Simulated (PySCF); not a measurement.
## Bonding in `C[Si@@H]1SC[C@H](C#N)S1`

Species: C4H7NS2Si.
Atom-mapped SMILES: `[CH3:1][Si@@H:2]1[S:3][CH2:4][C@H:5]([C:6]#[N:7])[S:8]1` (hydrogens: H9, H10, H11 on C1; H12 on Si2; H13, H14 on C4; H15 on C5)

Cartesian coordinates in Å at the GFN2-xTB level; atoms count from 1:
```
atom  x, y, z in Å
C1     2.2699    0.6255   -0.7402
Si2    1.1887   -0.7751   -0.0803
S3    -0.5227   -1.0823   -1.3550
C4    -1.7884   -0.9204   -0.0488
C5    -1.4232    0.1522    0.9645
C6    -1.3052    1.4543    0.3635
N7    -1.1529    2.4782   -0.1215
S8     0.1903   -0.2395    1.7662
H9     1.6993    1.5477   -0.8457
H10    2.6758    0.3700   -1.7141
H11    3.1016    0.8190   -0.0694
H12    1.8353   -2.0492    0.1916
H13   -2.7207   -0.6692   -0.5555
H14   -1.8929   -1.8847    0.4488
H15   -2.1592    0.1814    1.7740
```

Bond orders from the PBE0/pcSseg-1 density (PySCF). The structure is a single GFN2-xTB conformer in the gas phase; no vibrational or solvent corrections.

Task: Where do the orders between heavy atoms depart from those drawn in the SMILES?

Result: The largest departure is 0.091, at S8–Si2 (drawn single, 0.909).

Task: Set the Mayer orders of the bonds between heavy atoms beside their lengths.

Result: 
| bond | drawn as | length (Å) | Mayer order |
| --- | --- | --- | --- |
| C1–Si2 | single | 1.888 | 0.973 |
| Si2–S3 | single | 2.156 | 0.973 |
| S3–C4 | single | 1.826 | 1.007 |
| C4–C5 | single | 1.520 | 0.976 |
| C5–C6 | single | 1.439 | 0.933 |
| C6–N7 | triple | 1.143 | 3.015 |
| C5–S8 | single | 1.844 | 1.026 |
| S8–Si2 | single | 2.166 | 0.909 |

Bonds between the same two heavy elements. S–Si: lowest S8–Si2 (0.909, 2.166 Å), highest Si2–S3 (0.973, 2.156 Å). C–S: all 2 within 0.02 of one another (1.007 to 1.026). C–C: lowest C5–C6 (0.933, 1.439 Å), highest C4–C5 (0.976, 1.520 Å); in 1 of the 1 pairs the longer bond (by over 0.003 Å) has the higher order (by 0.02 or more).

Task: And the bonds to hydrogen?

Result: C–H: 0.90 to 0.95 (6 bonds); H–Si: 0.91 (1 bond).

Task: Sum the orders of all bonds at each heavy atom with more than one neighbour and set the sums beside the valence in the SMILES.

Result: C1 3.809 (drawn 4), Si2 3.769 (drawn 4), S3 1.980 (drawn 2), C4 3.836 (drawn 4), C5 3.836 (drawn 4), C6 3.948 (drawn 4), S8 1.935 (drawn 2). Orders between atoms that aren't bonded are not in these sums.

The Mayer order sums products of elements of PS (density times overlap matrix) between the two atoms' basis functions, so it depends on the basis set.

These values come from a run that also computed NMR shieldings. On an Intel Xeon at 2.50 GHz with one thread, on a shared host, this took 1.9 min wall (grids of density and orbitals included) and 0.85 GiB of memory at its peak.
